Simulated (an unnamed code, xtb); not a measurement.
PBE against B3LYP (VWN5) for [pentafluorosilicate]− (SMILES F[Si-](F)(F)(F)F), multiplicity 1. Each level is taken at its own relaxed geometries (xtb for GFN2-xTB; the unnamed code for the rest; where no basis is named, def2-TZVPD; DFT functionals carry a dispersion term only where D3 is named).

The structure compared is the lowest at B3LYP (VWN5) among those that both levels reach and that pass the checks made (modes over 15 cm⁻¹, clear bonding, no singlet with degenerate open orbitals and, where defined, T1 under 0.022 for singlets or 0.03 for open shells and <S²> within 0.1 of the pure value). Its geometry at PBE:

```xyz
6

F     -1.2052    -0.8237    -0.8532
Si     0.0000     0.0002    -0.0001
F      1.1550    -0.8809    -0.7809
F     -0.6302    -0.5486     1.4216
F     -0.5246     1.4274    -0.6390
F      1.2051     0.8256     0.8517
```
Charge -1, spin multiplicity 1.

```
quantity                               GFN2-xTB    PBE  B3LYP (VWN5)
-------------------------------------  --------  -----  ------------
mean F–Si bond (Å)                        1.638  1.666    (withheld)
highest mode (cm⁻¹)                         817    830    (withheld)
harmonic zero-point energy (kcal/mol)      7.92   8.46    (withheld)
```

Q: Estimate the withheld B3LYP (VWN5) values from the levels shown.

A: 
- mean F–Si bond (Å), B3LYP (VWN5): 1.652
- highest mode (cm⁻¹), B3LYP (VWN5): 862
- harmonic zero-point energy (kcal/mol), B3LYP (VWN5): 8.80

PBE − B3LYP (VWN5): mean F–Si bond (Å) +0.014; highest mode (cm⁻¹) -32; harmonic zero-point energy (kcal/mol) -0.33.

The ab initio and DFT runs are restricted. Only some starts were tried; other isomers or loose complexes may lie lower. Modes are matched by rank, not by symmetry. 

B3LYP (VWN5) is itself an approximate functional, so these are differences between two approximations. Differences are taken before rounding.
Bonds are judged by distance (1.2 times the sum of covalent radii, 1.32 for bridging hydrogen, 1.5 where pieces are held stiffly; atoms across a flat four-ring of two O, N, S or halogen bridges, and doubly bridged s-block atoms, are not joined).
